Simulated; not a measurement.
Compare A (`CC1(F)[SiH2]C1=O`) with its isomer B (`C#C[SiH](F)OC`).

Isolated molecules relaxed with PBE0-D4/def2-TZVP; ΔE leaves out vibrations. CCSD(T)/CBS is the MP2 limit (def2-TZVPP, def2-QZVPP) plus CCSD(T) − MP2 in def2-TZVPP, frozen cores. Functionals use def2-TZVPP. B3LYP here is the variant with VWN-RPA as its local correlation; programs differ in this. Each species was taken in one conformer, which may not be the lowest.

Question: Which isomer does CCSD(T)/CBS put lower? Give the gap. (Estimate.)

Answer: the program gave: B, by 401.6 kJ/mol.

Question: Give E(B) − E(A) in kJ/mol with PBE0-D4, B3LYP, r2SCAN-D4, PBE-D4, CCSD/def2-TZVPP, B2PLYP, B3LYP-D4. (Best estimate.)

Answer: Computed: PBE0-D4 -336.9, B3LYP -377.1, r2SCAN-D4 -350.8, PBE-D4 -307.4, CCSD/def2-TZVPP -407.0, B2PLYP -394.2, B3LYP-D4 -374.8. None reverses the order clearly.

Largest T1 diagnostic: 0.016.

From PBE to PBE0 (25 % exact exchange), in def2-TZVPP and without D4, E(B) − E(A) moves by −29.1 kJ/mol. In def2-TZVPP, CCSD(T) changes the Hartree–Fock value by +61.7 kJ/mol (the triples alone add +13.1 kJ/mol) and MP2 changes it by +44.5 kJ/mol.

Wall times of runs on species here (11 atoms): PBE-D4/def2-TZVPP single point (2 runs), 2.8 to 3.3 s each; CCSD(T)/def2-TZVPP single point (2 runs), 4.5 to 5.6 min each. They ran on 4 threads of Arm Neoverse V1. The hosts were shared, and the program was a development build.
